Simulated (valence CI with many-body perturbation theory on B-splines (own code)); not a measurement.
## From CI to CI+MBPT in Lr XXXIII

Computed by valence CI with perturbative core correlation (CI+MBPT): three valence electrons over a frozen Dirac-Fock core [Xe] 4f14, a basis of 9 s, 9 p, 10 d, 8 f, 5 g, 3 h, 1 i functions for each j, with the one-electron correlation potential Σ1, the two-electron term Σ2, the three-electron term Σ3, Breit, model QED; selected CI, second order for the rest (own B-spline code, finite nucleus).

The last digits are not significant, and no measured levels were compared; by estimate large intervals hold to a few tenths of a per cent, small ones and those within an open d or f shell to about a per cent. Only levels of the ground parity were solved; by the run's estimate the other parity begins above the list, which can be wrong where configurations are misplaced.

Each rung adds one term. CI alone is the Dirac-Coulomb CI over the frozen core; QED comes last and gives the full result, which names the levels. Energies are above (5d3/2^3) J=3/2 on the same rung, in cm⁻¹.

Levels are named by their leading jj configuration (3d3/2^4 stands for four electrons in 3d with j = 3/2), which in mixed levels can hold well under half, so a name can repeat and another be missing. Letters in brackets count levels of one name in rising energy.

| Level | CI alone |
| --- | --- |
| (5d3/2^2 5d5/2) J=5/2 [a] | 170970 |
| (5d3/2^2 5d5/2) J=3/2 | 183246 |
| (5d3/2^2 5d5/2) J=7/2 | 196540 |
| (5d3/2^2 5d5/2) J=9/2 | 197462 |
| (5d3/2^2 5d5/2) J=1/2 | 195763 |
| (5d3/2^2 5d5/2) J=5/2 [b] | 248455 |
| (5d3/2 5d5/2^2) J=7/2 [a] | 362271 |
| (5d3/2 5d5/2^2) J=9/2 | 375075 |
| (5d3/2 5d5/2^2) J=3/2 [a] | 382083 |
| (5d3/2 5d5/2^2) J=1/2 | 388725 |
| (5d3/2 5d5/2^2) J=5/2 [a] | 392142 |
| (5d3/2 5d5/2^2) J=11/2 | 398315 |
| (5d3/2 5d5/2^2) J=5/2 [b] | 413731 |
| (5d3/2 5d5/2^2) J=7/2 [b] | 415455 |
| (5d3/2 5d5/2^2) J=3/2 [b] | 456773 |
| (5d5/2^3) J=9/2 | 564990 |

Q: What do these energies become with core correlation, Breit and QED?

A: (5d3/2^2 5d5/2) J=5/2 [a] 170925 (-45); (5d3/2^2 5d5/2) J=3/2 183001 (-245); (5d3/2^2 5d5/2) J=7/2 194791 (-1749); (5d3/2^2 5d5/2) J=9/2 195061 (-2402); (5d3/2^2 5d5/2) J=1/2 195237 (-526); (5d3/2^2 5d5/2) J=5/2 [b] 246286 (-2169); (5d3/2 5d5/2^2) J=7/2 [a] 362036 (-235); (5d3/2 5d5/2^2) J=9/2 373756 (-1320); (5d3/2 5d5/2^2) J=3/2 [a] 382376 (+293); (5d3/2 5d5/2^2) J=1/2 388893 (+168); (5d3/2 5d5/2^2) J=5/2 [a] 390503 (-1639); (5d3/2 5d5/2^2) J=11/2 395033 (-3282); (5d3/2 5d5/2^2) J=5/2 [b] 411774 (-1957); (5d3/2 5d5/2^2) J=7/2 [b] 412629 (-2826); (5d3/2 5d5/2^2) J=3/2 [b] 456250 (-523); (5d5/2^3) J=9/2 564451 (-539).

Q: How does the ionisation energy move along the ladder, and which term matters most?

A: CI alone 1019.6, + Σ1 1022.1, + Σ2 1023.3, + Σ3 1023.3, + Breit 1022.5, + QED 1022.6 eV. The largest step is Σ1, 2.5 eV. NIST lists 1020 ± 4 eV (theoretical).

Run time: the calculation behind this took 78 s of wall time on one thread of Arm Neoverse V1. The host was shared with other jobs, which can slow a run.
